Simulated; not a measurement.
Reactions of CH₅BClGaO (`B[CH](Cl)[GaH][OH]`).

Gas-phase electronic energies from the program, PBE0-D4/def2-TZVP geometries. CCSD(T)/CBS is the MP2 limit (def2-TZVPP, def2-QZVPP) plus CCSD(T) − MP2 in def2-TZVPP, frozen cores. This one scheme is used for every species. DFT in def2-TZVPP. For Ga, Ge, Se outer-core shells are correlated without core-valence functions, which leaves a few kJ/mol of doubt a bond. Scalar relativity is left out up to krypton. One conformer a species, not always the lowest. Close contacts that the SMILES don't draw, and that count in the energies: Cl···B 2.10 Å in `B[CH](Cl)[GaH][OH]`; Ga···Cl 2.52 Å in `B[CH](Cl)[GaH2]`; Cl···B 2.13 Å in `BC(C)Cl`.

| reaction | CCSD(T)/CBS(def2) (kJ/mol) |
| --- | --- |
| `B[CH](Cl)[GaH][OH]` + `F[Si](F)(F)[GeH3]` → `[OH][GaH][Si](F)(F)F` + `B[CH](Cl)[GeH3]` | 5 |
| `B[CH](Cl)[GaH][OH]` + `OBC=S` → `[OH][GaH][CH]=S` + `BC(Cl)BO` | ? |
| `B[CH](Cl)[GaH][OH]` + `O[SiH2][GeH3]` → `O[SiH2][GaH][OH]` + `B[CH](Cl)[GeH3]` | ? |
| `B[CH](Cl)[GaH][OH]` + CH₃OH → `C[O][GaH][OH]` + `BCCl` | -58 |
| `B[CH](Cl)[GaH][OH]` + `C=N[CH2][GeH3]` → `C=N[CH2][GaH][OH]` + `B[CH](Cl)[GeH3]` | ? |
| `B[CH](Cl)[GaH][OH]` + `Cl[BH][GaH2]` → `B[CH](Cl)[GaH2]` + `O[B](Cl)[GaH2]` | -112 |
| `B[CH](Cl)[GaH][OH]` + `F[SiH2][SiH3]` → `[OH][GaH][SiH2]F` + `BC([SiH3])Cl` | -17 |
| `B[CH](Cl)[GaH][OH]` + `C[SeH]` → `[OH][GaH][SeH]` + `BC(C)Cl` | -133 |
| `B[CH](Cl)[GaH][OH]` + `N[CH2][Zn][F]` → `N[CH2][GaH][OH]` + `B[CH](Cl)[Zn][F]` | -22 |

Task: Fill in the missing values. (Estimate.)

Result: Computed: `B[CH](Cl)[GaH][OH]` + `OBC=S` → `[OH][GaH][CH]=S` + `BC(Cl)BO`: -13.5 kJ/mol; `B[CH](Cl)[GaH][OH]` + `O[SiH2][GeH3]` → `O[SiH2][GaH][OH]` + `B[CH](Cl)[GeH3]`: -2.1 kJ/mol; `B[CH](Cl)[GaH][OH]` + `C=N[CH2][GeH3]` → `C=N[CH2][GaH][OH]` + `B[CH](Cl)[GeH3]`: -8.2 kJ/mol.

Largest T1 diagnostic: 0.016, for `[OH][GaH][CH]=S`.

Wall-clock times of runs on species here (6 to 11 atoms): PBE0-D4/def2-TZVPP single point (26 runs), 1.2 to 13 s each on 2 to 4 threads; PBE0-D4/def2-TZVP vibrational analysis (19 runs), 29 s to 5.5 min each on 2 to 4 threads, plus one NVIDIA H100 GPU for 2 of the runs. They ran on various AMD EPYC, Arm Neoverse and Intel Xeon processors (where recorded). Some hosts and some GPUs were shared, and the program was a development build.
